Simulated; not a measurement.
Two isomers of C2H8FNSi: A = `C[SiH2]NCF`, B = `CC[SiH](N)F`.

Isolated molecules relaxed with PBE0-D4/def2-TZVP; ΔE leaves out vibrations. CCSD(T)/CBS adds triple-zeta CCSD(T) − MP2 to the extrapolated MP2 energy (def2 sets, frozen cores). Functionals use def2-TZVPP. B3LYP here is the variant with VWN-RPA as its local correlation; programs differ in this. Each species was taken in one conformer, which may not be the lowest.

**Question.** Which isomer does CCSD(T)/CBS put lower? Give the gap. (Estimate.)

**Answer.** The program gave: B, by 239.2 kJ/mol.

**Question.** Give E(B) − E(A) in kJ/mol with r2SCAN-D4, ωB97M-V, CCSD(T)/def2-TZVPP, MP2/def2-TZVPP, B3LYP, PBE-D4, HF/def2-TZVPP. (Best estimate.)

**Answer.** The calculation gave: r2SCAN-D4 -229.3, ωB97M-V -231.1, CCSD(T)/def2-TZVPP -232.8, MP2/def2-TZVPP -242.9, B3LYP -225.4, PBE-D4 -216.5, HF/def2-TZVPP -232.5. None reverses the order clearly.

Largest T1 diagnostic: 0.011.

From PBE to PBE0 (25 % exact exchange), in def2-TZVPP and without D4, E(B) − E(A) moves by −7.8 kJ/mol.

Wall-clock times of runs on species here (13 atoms): PBE-D4/def2-TZVPP single point (2 runs), 2.7 to 3.1 s each; CCSD(T)/def2-TZVPP single point (2 runs), 4.3 to 4.9 min each. They ran on 4 threads of Arm Neoverse V1 or Arm Neoverse V2. The hosts were shared, and the program was a development build.
